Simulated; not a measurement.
The structure below was handed to an optimiser as a first guess. [Al(OH)3]+ (intended: bonds 3 Al–O, 3 H–O), reference geometry (rough parent molecule geometry).

```xyz
7

Al     0.0029    -0.0065     0.0011
O     -1.0792    -1.2648     0.0816
H     -1.9293    -1.4237    -0.3042
O     -0.3465     1.3229    -0.9269
H      0.0865     2.1373    -1.1466
O      1.4246    -0.0769     0.8504
H      1.8411    -0.6882     1.4446
```
Charge +1, spin multiplicity 2.

Question: Where does a relaxation with PBE/def2-TZVP, unrestricted take it?

Answer: After 12 energy evaluations the energy has fallen by 12.2 kcal/mol and the intended bonds are there. The end point (Cs): minimum.

Final geometry:
```xyz
7

Al     0.0161    -0.0119    -0.0273
O     -1.1398    -1.1955    -0.3901
H     -1.9439    -1.5902    -0.0108
O     -0.2030     1.5668    -0.6123
H      0.0011     2.0794    -1.4145
O      1.4553    -0.4016     0.7760
H      1.8142    -0.4470     1.6790
```

At the end point <S²> = 0.75. Bonds are judged by distance (1.2 times the sum of covalent radii, 1.32 for bridging hydrogen, 1.5 where pieces are held stiffly; atoms across a flat four-ring of two O, N, S or halogen bridges, and doubly bridged s-block atoms, are not joined).
